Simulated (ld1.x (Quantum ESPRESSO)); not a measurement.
## An all-electron radial function and its pseudo partner (curium)

Columns: radius, all-electron u(r) and pseudo u(r) of the 6s shell (level -56.05 eV) of curium in the configuration [Xe] 4f14 5d10 5f7 6s2 6p6 6d1 7s2 7p0; PBE, scalar-relativistic, ultrasoft scheme, ld1.x (Quantum ESPRESSO) 7.5.

```json
{"r (bohr)": "0.175", "all-electron": "-0.1865", "pseudo": "-0.4219"}
{"r (bohr)": "0.350", "all-electron": "0.1021", "pseudo": "-0.7964"}
{"r (bohr)": "0.525", "all-electron": "0.5755", "pseudo": "-1.0850"}
{"r (bohr)": "0.700", "all-electron": "0.0608", "pseudo": "-1.2643"}
{"r (bohr)": "0.875", "all-electron": "-0.5761", "pseudo": "-1.3296"}
{"r (bohr)": "1.050", "all-electron": "-0.9452", "pseudo": "-1.2940"}
{"r (bohr)": "1.225", "all-electron": "-1.0494", "pseudo": "-1.1832"}
{"r (bohr)": "1.400", "all-electron": "-0.9899", "pseudo": "-1.0290"}
{"r (bohr)": "1.575", "all-electron": "-0.8544", "pseudo": "-0.8607"}
{"r (bohr)": "1.750", "all-electron": "-0.6982", "pseudo": "-0.6982"}
{"r (bohr)": "1.925", "all-electron": "-0.5503", "pseudo": "-0.5503"}
{"r (bohr)": "2.100", "all-electron": "-0.4230", "pseudo": "-0.4230"}
{"r (bohr)": "2.275", "all-electron": "-0.3193", "pseudo": "-0.3193"}
{"r (bohr)": "2.450", "all-electron": "-0.2379", "pseudo": "-0.2379"}
{"r (bohr)": "2.625", "all-electron": "-0.1755", "pseudo": "-0.1755"}
{"r (bohr)": "2.800", "all-electron": "-0.1285", "pseudo": "-0.1285"}
{"r (bohr)": "2.975", "all-electron": "-0.0936", "pseudo": "-0.0936"}
{"r (bohr)": "3.150", "all-electron": "-0.0678", "pseudo": "-0.0678"}
{"r (bohr)": "3.325", "all-electron": "-0.0490", "pseudo": "-0.0490"}
{"r (bohr)": "3.500", "all-electron": "-0.0353", "pseudo": "-0.0353"}
{"r (bohr)": "3.675", "all-electron": "-0.0253", "pseudo": "-0.0253"}
{"r (bohr)": "3.850", "all-electron": "-0.0181", "pseudo": "-0.0181"}
{"r (bohr)": "4.025", "all-electron": "-0.0130", "pseudo": "-0.0130"}
{"r (bohr)": "4.200", "all-electron": "-0.0093", "pseudo": "-0.0093"}
{"r (bohr)": "4.375", "all-electron": "-0.0066", "pseudo": "-0.0066"}
{"r (bohr)": "4.550", "all-electron": "-0.0047", "pseudo": "-0.0047"}
```

(1) How many radial nodes do the two functions have?

(2) At about which radius was the pseudo-wave matched?

(3) Is the pseudo-wave norm-conserving?

Results:

(1) The all-electron 6s function has n − l − 1 = 5 (the table is too coarse to show those close to the nucleus); the pseudo-wave has 0, since the states of the same l below it are removed with the core.

(2) 1.80 bohr, where the columns begin to agree (steps of 0.17 bohr).

(3) No, it belongs to an ultrasoft set: the norm inside the radius is not constrained, and the difference is carried by the augmentation charge.

The calculation behind this needed 2.5 s on one thread (processor not recorded).
